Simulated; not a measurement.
The cluster Si₃N₅⁻, relaxed as a singlet with RKS PBE0-D4/def2-SVPD, starting from the GFN2-xTB geometry. Force threshold 0.02 eV/Å.

The restricted singlet is unstable towards broken spin symmetry in Hartree–Fock (as tested in another run); at PBE0-D4/def2-SVPD this wasn't settled. Another isomer (singlet) lies 1.79 eV lower at PBE0-D4/def2-TZVPD; other spin states weren't run for this one.

Start:

```xyz
8

Si    0.112   -1.745   -1.991
Si    0.641   -0.017   -0.575
Si   -0.571    2.614    0.677
N     0.491   -1.074    0.813
N     0.267   -2.290    0.567
N     0.154   -2.794   -0.631
N     0.178    1.564   -0.367
N    -1.272    3.742    1.506
```

```tsv
step	energy (eV)	largest force component (eV/Å)	SCF passes
1	-31048.3170	2.347	27
2	-31048.8138	1.447	42
3 (rejected)	-31048.7712	2.228	30
4	-31048.9630	1.066	33
5	-31049.0112	0.774	26
6	-31049.0302	0.640	28
7	-31049.0408	0.407	27
8	-31049.0461	0.354	28
9	-31049.0556	0.166	27
10 (rejected)	-31048.8453	1.734	31
11	-31049.0623	0.152	25
13	-31049.0649	0.067	27
15	-31049.0666	0.078	27
17 (rejected)	-31049.0679	0.335	33
19	-31049.0694	0.145	26
21	-31049.0707	0.082	26
23	-31049.0721	0.034	27
25	-31049.0736	0.083	27
27	-31049.0744	0.036	27
29	-31049.0747	0.043	27
31	-31049.0748	0.027	27
33	-31049.0749	0.035	27
35	-31049.0751	0.060	27
37	-31049.0753	0.013	27
39	-31049.0754	0.011	27
```

Force components are those of the run's own axes.

End:

```xyz
8

Si    0.102   -1.467   -2.152
Si    0.223   -0.167   -0.071
Si   -0.624    2.833    0.640
N     0.483   -1.569    0.981
N     0.786   -2.551    0.236
N     0.300   -2.681   -0.958
N    -0.325    1.229    0.580
N    -0.945    4.373    0.744
```

By distances, no bond broke or formed. The bond that changes most is Si1–Si2, from 2.29 to 2.46 Å (atoms count from 1).

The force fell under the threshold at step 37, but the optimiser went on. No frequencies were taken in this run, so the end may be a saddle point.

Run time 2.1 min (4 threads of Arm Neoverse V1 on a shared host).
